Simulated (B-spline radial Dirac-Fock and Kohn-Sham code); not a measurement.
## Magnetic form factor of the 5f shell of Fm³⁺

System: Fm³⁺ in the configuration [Rn] 5f10 6d1 (an excited configuration).

These are calculated numbers from a radial atomic solver; the model is configuration-average Dirac-Fock orbitals. ⟨j_K⟩ is the integral of the 5f radial density with the spherical Bessel function j_K(4πsr), s = sin θ/λ.

```
s (Å⁻¹)     ⟨j0⟩     ⟨j2⟩    ⟨j4⟩    ⟨j6⟩
      0   1.0000   0.0000  0.0000  0.0000
   0.05   0.9773   0.0090  0.0000  0.0000
    0.1   0.9127   0.0341  0.0006  0.0000
   0.15   0.8154   0.0703  0.0026  0.0001
    0.2   0.6977   0.1107  0.0071  0.0003
   0.25   0.5723   0.1493  0.0147  0.0011
    0.3   0.4500   0.1812  0.0253  0.0026
   0.35   0.3382   0.2037  0.0381  0.0051
    0.4   0.2416   0.2159  0.0521  0.0087
   0.45   0.1621   0.2185  0.0661  0.0135
    0.5   0.0994   0.2128  0.0791  0.0191
    0.6   0.0189   0.1837  0.0994  0.0320
    0.7  -0.0162   0.1429  0.1097  0.0451
    0.8  -0.0233   0.1010  0.1103  0.0563
    0.9  -0.0160   0.0645  0.1030  0.0642
      1  -0.0034   0.0362  0.0907  0.0685
    1.1   0.0091   0.0163  0.0757  0.0691
    1.2   0.0190   0.0039  0.0602  0.0668
    1.4   0.0284  -0.0047  0.0327  0.0559
    1.6   0.0269  -0.0017  0.0136  0.0413
```

Radial moments of the shell: ⟨r²⟩ = 1.247, ⟨r⁴⟩ = 2.952, ⟨r⁶⟩ = 12.51 in powers of bohr.
